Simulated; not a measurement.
Es77+, 22 electrons, occupied as [Ar] 3d4 (the NIST ground configuration).

Method: Dirac Kohn-Sham, exchange-only PBE, spin-unpolarised, spherical densities, finite nucleus; open shells fill j = l - 1/2 first; Fermi nuclear charge, rms radius 5.85 fm (estimated from 0.836 A^(1/3) + 0.57 fm); computed with a radial shooting solver on a logarithmic mesh with Libxc functionals.

Energy parts (eV):
| part | energy |
|---|---|
| total | -736220.04 |
| kinetic | 984483.08 |
| electron-nucleus | -1791360.40 |
| Hartree | 78966.97 |
| exchange | -8309.70 |

Orbitals (lengths in bohr, moments of r in powers of bohr; r(max) is where P^2 peaks):
orbital  occ.  eigenvalue (eV)       <r^4>  <1/r>      <r>    r(max)  small-component weight
1s1/2       2        -145010.2   1.313e-07  140.6  0.01220  0.007066                1.51e-01
2s1/2       2        -32893.41  0.00001669  36.38  0.05007   0.04315                3.66e-02
2p1/2       2        -32097.82   9.255e-06  36.39  0.04004   0.03005                3.67e-02
2p3/2       4        -26490.00  0.00001975  24.97  0.05109   0.03986                3.02e-02
3s1/2       2        -12538.44   0.0005085  13.73   0.1264    0.1197                1.37e-02
3p1/2       2        -12211.74   0.0004146  13.65   0.1175    0.1099                1.37e-02
3p3/2       4        -10758.05   0.0006860  10.56   0.1350    0.1277                1.19e-02
3d3/2       4        -10306.97   0.0003983  10.41   0.1149   0.09665                1.16e-02
3d5/2       0        -10011.58   0.0004576  9.842   0.1200    0.1012                1.12e-02

The highest occupied level is 3d3/2 at -10307.0 eV. For comparison, the ionisation energy in NIST's Atomic Spectra Database is 10400 eV (theoretical). In exact Kohn-Sham theory the highest level is minus the ionisation energy, but local and semilocal functionals leave it too shallow, through self-interaction and a potential that decays too fast; potentials with the right tail come closer. Summed over all electrons, <r^2> = 0.2386 bohr^2, which gives a Langevin (diamagnetic) susceptibility term of -0.189 x 10^-6 cm^3/mol.

Beside tabulated values, note that spin-unpolarised runs miss the spin-polarisation part of the exchange energy of open shells.

Time and hardware: the calculation behind this took 0.07 s of wall time on one thread (processor not recorded).
